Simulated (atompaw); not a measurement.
**Cutoff test, Mg (Z = 12), PAW (atompaw)**

atompaw 4.2.0.5 input, output lines left out:

```
Mg 12
GGA-PBESOL scalarrelativistic loggrid 1500 logderivrange -5 5 251
3 3 0 0 0 0
3 1 0
0 0 0
c
c
v
v
v
2
2.20 1.70 2.05 1.60
y
4.55
n
n
y
0.05
n
bloechl besselshape
3 -0.5 troulliermartins
```

The pseudo-atom Hamiltonian at the reference potential is diagonalised in spherical Bessel functions j_l(qr) that vanish at 20 bohr, with q² up to the cutoff. All-electron valence levels (Ry): 3s -0.3439, 2p -3.4214, 3p -0.0959.

How do the lowest levels (Ry) of each channel move with the cutoff, and are there ghosts?

```json
{"cutoff (Ry)": "8", "s #1": "-0.3437", "s #2": "0.0041", "p #1": "-3.0670", "p #2": "-0.0432", "d #1": "0.0548", "f #1": "0.1084", "Σ f·Δε (mRy)": "2127.2"}
{"cutoff (Ry)": "12", "s #1": "-0.3439", "s #2": "0.0040", "p #1": "-3.2837", "p #2": "-0.0548", "d #1": "0.0548", "f #1": "0.1084", "Σ f·Δε (mRy)": "826.5"}
{"cutoff (Ry)": "18", "s #1": "-0.3439", "s #2": "0.0040", "p #1": "-3.3835", "p #2": "-0.0693", "d #1": "0.0548", "f #1": "0.1084", "Σ f·Δε (mRy)": "227.6"}
{"cutoff (Ry)": "30", "s #1": "-0.3439", "s #2": "0.0040", "p #1": "-3.4196", "p #2": "-0.0913", "d #1": "0.0548", "f #1": "0.1084", "Σ f·Δε (mRy)": "11.1"}
{"cutoff (Ry)": "40", "s #1": "-0.3439", "s #2": "0.0040", "p #1": "-3.4213", "p #2": "-0.0953", "d #1": "0.0548", "f #1": "0.1084", "Σ f·Δε (mRy)": "0.7"}
{"cutoff (Ry)": "50", "s #1": "-0.3439", "s #2": "0.0040", "p #1": "-3.4214", "p #2": "-0.0959", "d #1": "0.0548", "f #1": "0.1084", "Σ f·Δε (mRy)": "0.0"}
{"cutoff (Ry)": "400", "s #1": "-0.3439", "s #2": "0.0040", "p #1": "-3.4214", "p #2": "-0.0959", "d #1": "0.0548", "f #1": "0.1084", "Σ f·Δε (mRy)": "0.0"}
```

Result: no extra level below or beside the all-electron valence levels (s, p, d, f tested); 10 mRy is reached at 35 Ry and 1 mRy at 40 Ry.

Timing: the atompaw run behind this took 2.1 s (wall time) on one thread (processor not recorded).
